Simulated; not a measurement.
Input (BHLYP/def2-TZVPD):

Input:
```yaml
crystal:
  periodic: [false, false, false]
  atoms:
    - {symbol: N, position_ang: [-1.11030711, 0.16665959, -0.15104767]}
    - {symbol: C, position_ang: [0.45712151, 0.32590879, -0.04544197]}
    - {symbol: O, position_ang: [1.08125206, -0.60514346, 0.26790685]}
    - {symbol: H, position_ang: [-1.35273715, -0.80107113, 0.08990419]}
    - {symbol: H, position_ang: [-1.59255276, 0.80418571, 0.49305279]}
    - {symbol: H, position_ang: [0.76560723, 1.34681413, -0.29461894]}
    - {symbol: H, position_ang: [-1.44091304, 0.36914904, -1.10160728]}
basis:
  gaussian:
    orbitals: def2-TZVPD
hamiltonian:
  xc: {name: BHLYP}
magnetization: {spin_polarized: true, initial_magnetization: 1}
```

End of the output:

```
WARN dft: RAYON_NUM_THREADS=1 ignored (pool sized by the plan → 1); use --threads N
Functional definition: BHLYP
integrals: 0.04 GiB planned
833 factors; their error is unknown
mean field: 0.63 GiB planned
mean field evaluation 1: about -4629.5446 eV, gradient 3.9e1 eV
mean field evaluation 2: about -4616.4954 eV, gradient 6.5e1 eV
mean field evaluation 4: about -4635.1983 eV, gradient 4.6e0 eV
mean field evaluation 8: about -4635.3084 eV, gradient 2.0e-1 eV
mean field evaluation 16: about -4635.3375 eV, gradient 2.5e-4 eV
mean field -4635.33747775 eV, -170.3455103627 hartree, gradient 2.0e-5 eV, S^2 0.757141; 1 other end points of the search recorded, 0 dependent functions left out
reference -4635.33764102 eV, -170.3455163628 hartree; 13, 12 occupied and 137, 138 virtual orbitals, 833 factors
Total energy: -4635.33764102 eV, -170.3455163628 hartree
```
